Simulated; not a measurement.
Consider the redistribution: `[AlH2][O]C[SiH2]S` + `[SiH3]O[SiH2][SiH3]` → `[SiH3][SiH2]O[SiH2]S` + `[AlH2][O]C[SiH3]`.

Program: an electronic-structure code. Geometries: PBE0-D4/def2-TZVP. ΔE: electronic, gas phase. CCSD(T)/CBS adds triple-zeta CCSD(T) − MP2 to the extrapolated MP2 energy (def2 sets, frozen cores). Functionals use def2-TZVPP. B3LYP here is the variant with VWN-RPA as its local correlation; programs differ in this. One conformer a species, not always the lowest.

```json
{"level": "r2SCAN-D4", "ΔE (kJ/mol)": "-8.7"}
{"level": "B3LYP-D4", "ΔE (kJ/mol)": "-8.5"}
{"level": "ωB97X-V", "ΔE (kJ/mol)": "-7.4"}
{"level": "r2SCAN", "ΔE (kJ/mol)": "-8.4"}
```

What does CCSD(T)/CBS give? (Estimate.)

The calculation gave: -7.1 kJ/mol. The listed levels differ from it by -1.6, -1.4, -0.3, -1.3 kJ/mol.

Largest T1 diagnostic among the species: 0.013.

CCSD(T)/CBS has its own doubt, a few kJ/mol and more with outer-core shells, so smaller differences from it don't rank the levels.

Wall times of runs on species here: CCSD(T)/def2-TZVPP single point (4 runs), 74 s to 16 min each. They ran on 2 to 4 threads of Arm Neoverse V1 or Arm Neoverse V2 (where recorded). Some shared hosts; development build.
